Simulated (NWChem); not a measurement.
System: CHClFNOSi; SMILES F[Si@@]1(Cl)N=CO1

NWChem input:

```
start job
memory heap 200 mb stack 900 mb global 1100 mb
geometry units angstroms noautosym nocenter noautoz
  F      1.859982    -0.151278     0.007373
  Si     0.282697     0.046384     0.055138
  Cl    -0.595502    -1.784842     0.037102
  N     -0.366207     1.303601     1.111567
  C     -0.673424     1.857842    -0.008163
  O     -0.301507     1.135574    -1.142790
  H     -1.184053     2.804311    -0.185548
end
basis spherical
  * library def2-svp
end
dft
  xc b3lyp
  iterations 150
  mulliken
end
task dft energy
esp
  recalculate
  probe 0.07
  range 0.3
  factor 1.0
  spacing 0.02
end
task esp
```

Coordinates come from a B3LYP/6-31G* (spherical d) optimisation.

Atomic charges in e: unrestrained fits to the electrostatic potential beside Mulliken populations; buried atoms are poorly determined by the fit.

Atoms are numbered as in the input.

Task: Predict the main results of this run. (B3LYP/def2-SVP.) Quantities: ESP F1; Mulliken F1; ESP Si2; Mulliken Si2; ESP Cl3; Mulliken Cl3; ESP N4; Mulliken N4; ESP C5; Mulliken C5; relative RMS misfit of the potential (%).

Result: The ESP F1 is -0.30 and the Mulliken F1 is -0.28. The ESP Si2 comes out as 1.12 and the Mulliken Si2 is 0.86. The ESP Cl3 is -0.19. The Mulliken Cl3 comes out as -0.18 and the ESP N4 is -0.69. The Mulliken N4 is -0.32 and the ESP C5 is 0.53. The Mulliken C5 comes out as 0.28 and the relative RMS misfit of the potential (%) is 30.
